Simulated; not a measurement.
Values are calculated unless marked as measured or tabulated.
The francium ion Fr4+, configuration [Hg] 6p3.

Level of theory: Dirac Kohn-Sham, PBE, spin-unpolarised, spherical densities, finite nucleus; open shells fill j = l - 1/2 first; Fermi nuclear charge, rms radius 5.6951 fm (a radial shooting solver on a logarithmic mesh with Libxc functionals).

Energy parts (eV):
part                       energy
total                  -661642.16
kinetic                 787690.58
electron-nucleus      -1685133.10
Hartree                 247544.54
exchange-correlation    -11744.18

Orbitals (lengths in bohr, moments of r in powers of bohr; r(max) is where P^2 peaks):
orbital  occ.  eigenvalue (eV)      <r>       <r^4>    r(max)  small-component weight
1s1/2       2        -101141.1  0.01481   2.628e-07  0.008954                1.12e-01
2s1/2       2        -18518.36  0.06149  0.00003665   0.05277                2.61e-02
2p1/2       2        -17836.99  0.05011  0.00002126   0.03816                2.62e-02
2p3/2       4        -14928.21  0.05967  0.00003694   0.04646                2.26e-02
3s1/2       2        -4597.279   0.1599    0.001311    0.1486                8.87e-03
3p1/2       2        -4285.386   0.1506    0.001122    0.1380                8.83e-03
3p3/2       4        -3625.377   0.1679    0.001681    0.1546                7.78e-03
3d3/2       4        -3116.895   0.1453    0.001082    0.1195                7.67e-03
3d5/2       6        -2979.337   0.1505    0.001217    0.1239                7.40e-03
4s1/2       2        -1142.214   0.3501     0.02756    0.3322                3.14e-03
4p1/2       2        -1003.695   0.3495     0.02851    0.3287                3.04e-03
4p3/2       4        -836.7231   0.3849     0.04154    0.3617                2.64e-03
4d3/2       4        -612.0521   0.3850     0.04553    0.3509                2.43e-03
4d5/2       6        -580.9768   0.3959     0.05071    0.3606                2.33e-03
4f5/2       6        -287.2984   0.3943     0.06253    0.3121                1.98e-03
4f7/2       8        -279.6758   0.4000     0.06606    0.3165                1.94e-03
5s1/2       2        -260.2182   0.7505      0.5616    0.7051                9.32e-04
5p1/2       2        -209.2671   0.7887      0.7061    0.7311                8.43e-04
5p3/2       4        -173.4348   0.8707       1.050    0.8041                7.12e-04
5d3/2       4         -99.5993    1.010       2.089    0.8922                5.29e-04
5d5/2       6         -94.5782    1.041       2.362    0.9179                5.00e-04
6s1/2       2         -65.1653    1.687       14.19     1.553                2.15e-04
6p1/2       2         -51.1839    1.881       22.41     1.711                1.73e-04
6p3/2       1         -45.2586    2.072       32.67     1.891                1.45e-04

The highest occupied level is 6p3/2 at -45.259 eV. The density falls to 0.001 e/bohr^3 at r = 3.52 bohr. The electron density at the nucleus is 4.087e+06 e/bohr^3.

Timing: the run behind this needed 0.15 s of wall time on one thread (processor not recorded).
